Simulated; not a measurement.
Relaxation of WF6 in an excited triplet state (intended: bonds 6 F–W; every atom displaced at random, sigma 0.10 A). Method: PBE0/def2-TZVP with def2 ECPs, unrestricted.

Input:
```yaml
crystal:
  periodic: [false, false, false]
  atoms:
    - { symbol: W, position_ang: [0.0915, 0.1152, -0.047] }
    - { symbol: F, position_ang: [0.998, -0.4188, -1.1928] }
    - { symbol: F, position_ang: [-1.0996, 0.5462, 1.3693] }
    - { symbol: F, position_ang: [-1.1435, 0.6477, -1.0536] }
    - { symbol: F, position_ang: [-0.9338, -1.4821, -0.159] }
    - { symbol: F, position_ang: [0.7602, 1.4446, 0.0177] }
    - { symbol: F, position_ang: [1.3272, -0.8528, 1.0653] }
basis:
  gaussian: { orbitals: def2-TZVP }
hamiltonian:
  xc: pbe0
magnetization:
  spin_polarized: true
  initial_magnetization: 2
relax:
  f_tol: 0.004
  max_steps: 150
  escape_saddle: false
```

Output:

```
[...]
these checks for a lower state are left out or cut short: starts, cluster_reference, orbital_swaps, neighbouring_geometries, increment
integrals: 0.16 GiB planned
1336 factors; their error is unknown
mean field: 1.96 GiB planned
mean field evaluation 160: about -18121.7352 eV, gradient 1.9e-5 eV
mean field -18121.73524948 eV, -665.9614870649 hartree, gradient 2.4e-5 eV, S^2 2.008532; 0 other end points of the search recorded, 0 dependent functions left out
the calculation of the forces begins
reference -18121.73527864 eV, -665.9614881369 hartree; 35, 33 occupied and 191, 193 virtual orbitals, 1336 factors
relax step   7: F+E_penalty+E_count = -18121.73524948 eV  Δ(F+E_penalty+E_count) = -1.810e-1 eV  max|allowed force component| = 8.467e-1 eV/Å  Δτ_max = 0.1643 Å  (73 SCF iters, accepted)
these checks for a lower state are left out or cut short: starts, cluster_reference, orbital_swaps, neighbouring_geometries, increment
integrals: 0.16 GiB planned
1336 factors; their error is unknown
mean field: 1.96 GiB planned
mean field -18121.76824290 eV, -665.9626995509 hartree, gradient 2.5e-5 eV, S^2 2.007365; 0 other end points of the search recorded, 0 dependent functions left out
the calculation of the forces begins
reference -18121.76827228 eV, -665.9627006306 hartree; 35, 33 occupied and 191, 193 virtual orbitals, 1336 factors
relax step   8: F+E_penalty+E_count = -18121.76824290 eV  Δ(F+E_penalty+E_count) = -3.299e-2 eV  max|allowed force component| = 9.341e-1 eV/Å  Δτ_max = 0.1906 Å  (63 SCF iters, accepted)
these checks for a lower state are left out or cut short: starts, cluster_reference, orbital_swaps, neighbouring_geometries, increment
integrals: 0.16 GiB planned
1336 factors; their error is unknown
mean field: 1.96 GiB planned
mean field -18121.83390656 eV, -665.9651126458 hartree, gradient 1.4e-5 eV, S^2 2.008017; 0 other end points of the search recorded, 0 dependent functions left out
the calculation of the forces begins
reference -18121.83393585 eV, -665.9651137222 hartree; 35, 33 occupied and 191, 193 virtual orbitals, 1336 factors
relax step   9: F+E_penalty+E_count = -18121.83390656 eV  Δ(F+E_penalty+E_count) = -6.566e-2 eV  max|allowed force component| = 2.942e-1 eV/Å  Δτ_max = 0.0856 Å  (61 SCF iters, accepted)
these checks for a lower state are left out or cut short: starts, cluster_reference, orbital_swaps, neighbouring_geometries, increment
integrals: 0.16 GiB planned
1336 factors; their error is unknown
mean field: 1.96 GiB planned
mean field evaluation 192: about -18121.8396 eV, gradient 2.5e-5 eV
mean field -18121.83956845 eV, -665.9653207166 hartree, gradient 2.5e-5 eV, S^2 2.008021; 0 other end points of the search recorded, 0 dependent functions left out
the calculation of the forces begins
reference -18121.83959773 eV, -665.9653217925 hartree; 35, 33 occupied and 191, 193 virtual orbitals, 1336 factors
relax step  10: F+E_penalty+E_count = -18121.83956845 eV  Δ(F+E_penalty+E_count) = -5.662e-3 eV  max|allowed force component| = 1.538e-1 eV/Å  Δτ_max = 0.0168 Å  (59 SCF iters, accepted)
these checks for a lower state are left out or cut short: starts, cluster_reference, orbital_swaps, neighbouring_geometries, increment
integrals: 0.16 GiB planned
1336 factors; their error is unknown
mean field: 1.96 GiB planned
mean field -18121.84590493 eV, -665.9655535778 hartree, gradient 2.1e-5 eV, S^2 2.008008; 0 other end points of the search recorded, 0 dependent functions left out
the calculation of the forces begins
reference -18121.84593418 eV, -665.9655546529 hartree; 35, 33 occupied and 191, 193 virtual orbitals, 1336 factors
relax step  11: F+E_penalty+E_count = -18121.84590493 eV  Δ(F+E_penalty+E_count) = -6.336e-3 eV  max|allowed force component| = 5.453e-2 eV/Å  Δτ_max = 0.0514 Å  (63 SCF iters, accepted)
these checks for a lower state are left out or cut short: starts, cluster_reference, orbital_swaps, neighbouring_geometries, increment
integrals: 0.16 GiB planned
1336 factors; their error is unknown
mean field: 1.96 GiB planned
mean field -18121.84411502 eV, -665.9654877998 hartree, gradient 2.4e-5 eV, S^2 2.008069; 0 other end points of the search recorded, 0 dependent functions left out
the calculation of the forces begins
reference -18121.84414423 eV, -665.9654888734 hartree; 35, 33 occupied and 191, 193 virtual orbitals, 1336 factors
relax step  12: F+E_penalty+E_count = -18121.84411502 eV  Δ(F+E_penalty+E_count) = +1.790e-3 eV  max|allowed force component| = 3.322e-1 eV/Å  Δτ_max = 0.0262 Å  (57 SCF iters, rejected (line search))
these checks for a lower state are left out or cut short: starts, cluster_reference, orbital_swaps, neighbouring_geometries, increment
integrals: 0.16 GiB planned
1336 factors; their error is unknown
mean field: 1.96 GiB planned
mean field -18121.84671236 eV, -665.9655832502 hartree, gradient 2.3e-5 eV, S^2 2.008037; 0 other end points of the search recorded, 0 dependent functions left out
the calculation of the forces begins
reference -18121.84674160 eV, -665.9655843248 hartree; 35, 33 occupied and 191, 193 virtual orbitals, 1336 factors
relax step  13: F+E_penalty+E_count = -18121.84671236 eV  Δ(F+E_penalty+E_count) = -8.074e-4 eV  max|allowed force component| = 1.947e-2 eV/Å  Δτ_max = 0.0128 Å  (64 SCF iters, accepted)
these checks for a lower state are left out or cut short: starts, cluster_reference, orbital_swaps, neighbouring_geometries, increment
integrals: 0.16 GiB planned
1336 factors; their error is unknown
mean field: 1.96 GiB planned
mean field evaluation 224: about -18121.7571 eV, gradient 3.6e0 eV
mean field -18121.84636507 eV, -665.9655704877 hartree, gradient 1.3e-5 eV, S^2 2.008031; 0 other end points of the search recorded, 0 dependent functions left out
the calculation of the forces begins
reference -18121.84639434 eV, -665.9655715634 hartree; 35, 33 occupied and 191, 193 virtual orbitals, 1336 factors
relax step  14: F+E_penalty+E_count = -18121.84636507 eV  Δ(F+E_penalty+E_count) = +3.473e-4 eV  max|allowed force component| = 1.608e-1 eV/Å  Δτ_max = 0.0114 Å  (58 SCF iters, rejected (line search))
these checks for a lower state are left out or cut short: starts, cluster_reference, orbital_swaps, neighbouring_geometries, increment
integrals: 0.16 GiB planned
1336 factors; their error is unknown
mean field: 1.96 GiB planned
mean field -18121.84690693 eV, -665.9655904007 hartree, gradient 2.4e-5 eV, S^2 2.008037; 0 other end points of the search recorded, 0 dependent functions left out
the calculation of the forces begins
reference -18121.84693617 eV, -665.9655914753 hartree; 35, 33 occupied and 191, 193 virtual orbitals, 1336 factors
relax step  15: F+E_penalty+E_count = -18121.84690693 eV  Δ(F+E_penalty+E_count) = -1.946e-4 eV  max|allowed force component| = 1.308e-2 eV/Å  Δτ_max = 0.0057 Å  (59 SCF iters, accepted)
these checks for a lower state are left out or cut short: starts, cluster_reference, orbital_swaps, neighbouring_geometries, increment
integrals: 0.16 GiB planned
1336 factors; their error is unknown
mean field: 1.96 GiB planned
mean field -18121.84707310 eV, -665.9655965072 hartree, gradient 2.7e-5 eV, S^2 2.008036; 0 other end points of the search recorded, 0 dependent functions left out
the calculation of the forces begins
reference -18121.84710234 eV, -665.9655975819 hartree; 35, 33 occupied and 191, 193 virtual orbitals, 1336 factors
relax step  16: F+E_penalty+E_count = -18121.84707310 eV  Δ(F+E_penalty+E_count) = -1.662e-4 eV  max|allowed force component| = 3.125e-3 eV/Å  Δτ_max = 0.0127 Å  (60 SCF iters, accepted)
integrals: 0.16 GiB planned
1336 factors; their error is unknown
mean field: 1.96 GiB planned
mean field evaluation 256: about -18121.7635 eV, gradient 2.4e-1 eV
mean field evaluation 288: about -18120.9633 eV, gradient 7.0e0 eV
mean field -18121.84707310 eV, -665.9655965072 hartree, gradient 2.7e-5 eV, S^2 2.008036; 7 other end points of the search recorded, 0 dependent functions left out
the calculation of the forces begins
reference -18121.84710234 eV, -665.9655975819 hartree; 35, 33 occupied and 191, 193 virtual orbitals, 1336 factors
Total energy: -18121.84710234 eV, -665.9655975819 hartree
Atom 0 at    -0.010363     0.018647    -0.187562 Å, force     0.001649     0.000878    -0.000595 eV/Å
Atom 1 at     1.019073    -0.459578    -1.652421 Å, force    -0.000632     0.000484     0.000041 eV/Å
Atom 2 at    -0.773062     0.312057     1.689734 Å, force    -0.001251    -0.000451     0.001374 eV/Å
Atom 3 at    -1.187679     0.763621    -1.409459 Å, force     0.000887     0.000811    -0.000378 eV/Å
Atom 4 at    -0.876368    -1.584475    -0.080143 Å, force     0.001478     0.002027     0.001137 eV/Å
Atom 5 at     0.879772     1.578589     0.137937 Å, force    -0.002199    -0.003125    -0.001678 eV/Å
Atom 6 at     0.948627    -0.628860     1.501813 Å, force     0.000067    -0.000624     0.000098 eV/Å
Dipole moment:     0.008337    -0.015203     0.152923 e Å
```

Vibrations at the relaxed geometry, end of the output:

```
WARN: phonons: modes at or below zero, which the zero-point energy, F, S and C_V leave out: 1, the lowest at -37.23 cm⁻¹ …
Total energy: -18121.84711464 eV, -665.9655980337 hartree
Atom 0 at    -0.010363     0.018647    -0.187562 Å, force     0.001725     0.000869    -0.001591 eV/Å
Atom 1 at     1.019073    -0.459578    -1.652421 Å, force    -0.000783     0.000526     0.000195 eV/Å
Atom 2 at    -0.773061     0.312057     1.689734 Å, force    -0.001218    -0.000374     0.001750 eV/Å
Atom 3 at    -1.187679     0.763621    -1.409459 Å, force     0.000911     0.000802    -0.000285 eV/Å
Atom 4 at    -0.876368    -1.584475    -0.080143 Å, force     0.001531     0.002031     0.001045 eV/Å
Atom 5 at     0.879772     1.578589     0.137937 Å, force    -0.002270    -0.003106    -0.001703 eV/Å
Atom 6 at     0.948627    -0.628860     1.501813 Å, force     0.000103    -0.000747     0.000590 eV/Å
Dipole moment:     0.008338    -0.015207     0.152924 e Å
Vibrations: -37.23 84.89 188.51 202.16 204.76 221.19 247.28 278.24 340.78 370.88 517.36 684.98 706.59 725.00 752.36 cm⁻¹, zero-point energy 0.342505 eV
```

Outcome: the intended bonds are there; not proven a minimum (small imaginary modes left: 37i cm⁻¹). Spin–orbit coupling is left out, which matters for heavy atoms. The multiplicity was held at 3, an excited state: the ground state of WF6 (d⁰) is the closed-shell octahedral singlet, which was not run here. The triplet ends distorted (C2v), with two W–F bonds lengthened and those two F atoms drawn together. <S²> = 2.01. Bonds are judged by distance (1.2 times the sum of covalent radii, 1.32 for bridging hydrogen, 1.5 where pieces are held stiffly; atoms across a flat four-ring of two O, N, S or halogen bridges, and doubly bridged s-block atoms, are not joined).
